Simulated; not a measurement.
Species: AlPH₆, charge 0, singlet. AlPH6 (SMILES P.[AlH3]).
B3LYP-D3(BJ)/def2-TZVP minimum from the program:
```xyz
8

Al     0.4956     1.0873     0.7119
H      1.7030     0.3212     1.4092
H      0.8043     2.0110    -0.5461
H     -0.8191     1.3712     1.5615
P     -0.4113    -0.9022    -0.5907
H      0.4237    -1.5415    -1.5270
H     -1.5435    -0.7225    -1.4082
H     -0.8425    -2.0406     0.1169
```
Charge 0, spin multiplicity 1.

Total energies in cc-pV(T+d)Z, 14 correlated electrons, 10 frozen orbitals. Open shells are spin-unrestricted; no spin-orbit coupling. Cores are frozen in correlated methods. No relativity.

```
method    program  energy (Eh)  minus CCSDT(Q) (mEh)
--------  -------  -----------  --------------------
HF        unnamed   -586.15433                331.16
MP2       unnamed   -586.42414                 61.34
CCSD      unnamed   -586.47443                 11.05
CCSD(T)   unnamed   -586.48377                  1.71
CCSDT(Q)  unnamed   -586.48549                  0.00
```

Rough core times of the program's runs on a shared machine: CCSD(T) under 20 s, CCSDT(Q) 40 min.
